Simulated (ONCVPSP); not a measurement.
**Cutoff test, Be, ONCV**

| Quantity | Value |
| --- | --- |
| Element | Be |
| Generator | ONCVPSP 4.0.1 |
| Type | optimised norm-conserving Vanderbilt (ONCV) |
| Functional | PBE |
| Relativity | scalar-relativistic |
| Frozen core | [He] |
| Valence charge | 2 |
| Reference configuration | 2s2 |
| Partial waves | 2s: rc 1.50 bohr, ncon 5, nbas 9, qcut 4.1 1/bohr, 2 projectors, debl 0.7 Ha; p scattering state at 0.25 Ha: rc 1.40 bohr, ncon 5, nbas 9, qcut 5.3 1/bohr, 2 projectors, debl 3.5 Ha; d scattering state at 0.06 Ha: rc 1.35 bohr, ncon 4, nbas 8, qcut 7.8 1/bohr, 2 projectors, debl 2.7 Ha |
| Local potential | polynomial inside 1.35 bohr (lpopt 5, dvloc0 0 Ha) |
| Core correction | Teter function, parameters optimised by the program |

Task: For each optimised wave give the share of its norm inside rc, the residual kinetic energy above qcut (Ha) and the cutoffs (Ha) for errors of 10, 1, 0.1 and 0.01 mHa per electron.

Result:

| wave | norm inside rc | residual KE | 10 mHa | 1 mHa | 0.1 mHa | 0.01 mHa |
| --- | --- | --- | --- | --- | --- | --- |
| 2s | 0.148 | 2.0e-04 | 3.0 | 6.0 | 24.9 | 91.9 |
| s projector 2 | 0.129 | 2.6e-03 | 4.1 | 19.2 | 109.0 | 130.4 |
| p projector 1 | 0.094 | 8.2e-04 | 6.4 | 13.4 | 63.7 | 123.6 |
| p projector 2 | 0.127 | 1.9e-02 | 16.5 | 31.9 | 84.6 | 148.6 |
| d projector 1 | 0.000 | 4.9e-09 | 0.2 | 0.7 | 1.8 | 4.3 |
| d projector 2 | 0.146 | 1.8e-05 | 7.9 | 17.7 | 25.0 | 32.5 |

The occupied waves need 6.0 Ha and 25 Ha for 1 and 0.1 mHa. Rows with under 1 % of the norm inside rc give no meaningful cutoff. The cutoffs count occupied waves only; projector 2 of the p channel, the hardest unoccupied one, needs 32 Ha at the loose tolerance.

The ONCVPSP run behind this took 5.8 s of wall time on one thread (processor not recorded). Command: `oncvpsp.x < Be.dat > Be.out`.
